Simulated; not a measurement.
The same isomerisation along the group F, Cl, Br.

Program: an electronic-structure code. Geometries: PBE0-D4/def2-TZVP. ΔE: electronic, gas phase. CCSD(T)/CBS adds triple-zeta CCSD(T) − MP2 to the extrapolated MP2 energy (def2 sets, frozen cores). This one scheme is used for every species. Functionals use def2-TZVPP. For Br outer-core shells are correlated without core-valence functions, which leaves a few kJ/mol of doubt a bond. Scalar relativity is left out up to krypton. One conformer a species, not always the lowest.

```tsv
reaction	CCSD(T)/CBS(def2) (kcal/mol)
`OCBF` → `COBF`	-35.7
`OCBCl` → `COBCl`	-33.0
`OCBBr` → `COBBr`	?
```

(1) Fill in the missing values. (An estimate is asked.)

Largest T1 diagnostic: 0.013, for `COBF`.

Answers

(1) Computed: `OCBBr` → `COBBr`: -32.4 kcal/mol.

Wall times of runs on species here: PBE0-D4/def2-TZVP vibrational analysis (5 runs), 51 s to 2.4 min each. They ran on 2 threads of Arm Neoverse V1 (where recorded). Some shared hosts; development build.
